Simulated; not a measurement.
Program: an electronic-structure code.

Input:

```yaml
crystal:
  periodic: [false, false, false]
  atoms:
    - { symbol: Si, position_ang: [-0.308558, -0.449248, 0.668535] }
    - { symbol: H, position_ang: [-0.082284, -0.124811, 2.071043] }
    - { symbol: O, position_ang: [1.007458, -1.106732, 0.019483] }
    - { symbol: Si, position_ang: [2.470543, -1.144387, -0.729805] }
    - { symbol: H, position_ang: [2.758359, -2.549207, -1.068593] }
    - { symbol: H, position_ang: [2.424696, -0.353662, -1.969732] }
    - { symbol: H, position_ang: [3.518816, -0.634811, 0.164207] }
    - { symbol: O, position_ang: [-0.679493, 0.937166, -0.139955] }
    - { symbol: Si, position_ang: [-2.016695, 1.569369, -0.890076] }
    - { symbol: H, position_ang: [-3.1406, 1.650189, 0.056092] }
    - { symbol: H, position_ang: [-1.649536, 2.916715, -1.349702] }
    - { symbol: H, position_ang: [-2.396998, 0.736527, -2.041917] }
    - { symbol: O, position_ang: [-1.574086, -1.446768, 0.516793] }
    - { symbol: Si, position_ang: [-2.16363, -2.970582, 0.347636] }
    - { symbol: H, position_ang: [-1.61478, -3.845519, 1.399451] }
    - { symbol: H, position_ang: [-3.629008, -2.911571, 0.468816] }
    - { symbol: H, position_ang: [-1.798528, -3.512074, -0.972968] }
    - { symbol: F, position_ang: [1.791952, 2.054079, 0.033003] }
    - { symbol: H, position_ang: [0.903971, 1.886829, -0.14231] }
basis:
  gaussian: { orbitals: "6-31G*" }
hamiltonian:
  xc: hf
neb:
  order_check: false
  images: 5
  f_tol: 0.05
  max_iterations: 8
  final_atoms:
    - { symbol: Si, position: [-0.41224854, -0.24054722, -0.10356163] }
    - { symbol: H, position: [1.64478439, 0.26515505, 4.27343023] }
    - { symbol: O, position: [0.98461631, -0.91269876, -0.51509783] }
    - { symbol: Si, position: [2.38116931, -0.90666971, -1.37757761] }
    - { symbol: H, position: [2.10892453, -1.3051898, -2.76943527] }
    - { symbol: H, position: [2.98356349, 0.43744387, -1.36655742] }
    - { symbol: H, position: [3.3087682, -1.86913479, -0.76388056] }
    - { symbol: O, position: [-0.91625063, 0.76102216, -1.25199593] }
    - { symbol: Si, position: [-2.10041612, 1.65774292, -1.95188027] }
    - { symbol: H, position: [-3.13582652, 1.99983306, -0.96130746] }
    - { symbol: H, position: [-1.5000519, 2.88858031, -2.48985499] }
    - { symbol: H, position: [-2.71352207, 0.88874042, -3.04841432] }
    - { symbol: O, position: [-1.5206409, -1.36155055, 0.1968441] }
    - { symbol: Si, position: [-1.98060897, -2.82169585, 0.78848244] }
    - { symbol: H, position: [-1.6351603, -2.9227341, 2.21735659] }
    - { symbol: H, position: [-3.43684975, -2.94951285, 0.61855984] }
    - { symbol: H, position: [-1.30128453, -3.9001542, 0.04849813] }
    - { symbol: F, position: [-0.18576977, 0.5951152, 1.22203991] }
    - { symbol: H, position: [1.24840278, 0.39775683, 3.67435305] }
  initial_path: idpp
```

Command:

```bash
$ dft run input.yaml --threads 4 --pin off --max-ram 5120MiB --backend cpu --events-out ev --progress --plain --runs-dir out
```

What does the program answer?

The program refused the input.

```
Error: 19 input errors — fix all and re-run
  1. invalid value for `neb.final_atoms`: atom 0 takes position alone, and under basis.gaussian position_ang alone
  2. invalid value for `neb.final_atoms`: atom 1 takes position alone, and under basis.gaussian position_ang alone
  3. invalid value for `neb.final_atoms`: atom 2 takes position alone, and under basis.gaussian position_ang alone
  4. invalid value for `neb.final_atoms`: atom 3 takes position alone, and under basis.gaussian position_ang alone
  5. invalid value for `neb.final_atoms`: atom 4 takes position alone, and under basis.gaussian position_ang alone
  6. invalid value for `neb.final_atoms`: atom 5 takes position alone, and under basis.gaussian position_ang alone
  7. invalid value for `neb.final_atoms`: atom 6 takes position alone, and under basis.gaussian position_ang alone
[...]
 17. invalid value for `neb.final_atoms`: atom 16 takes position alone, and under basis.gaussian position_ang alone
 18. invalid value for `neb.final_atoms`: atom 17 takes position alone, and under basis.gaussian position_ang alone
 19. invalid value for `neb.final_atoms`: atom 18 takes position alone, and under basis.gaussian position_ang alone
```

The run behind this (19 atoms in its input) lasted 0.03 s of wall time on 4 threads of Arm Neoverse V1. The host was shared, and the program was a development build.
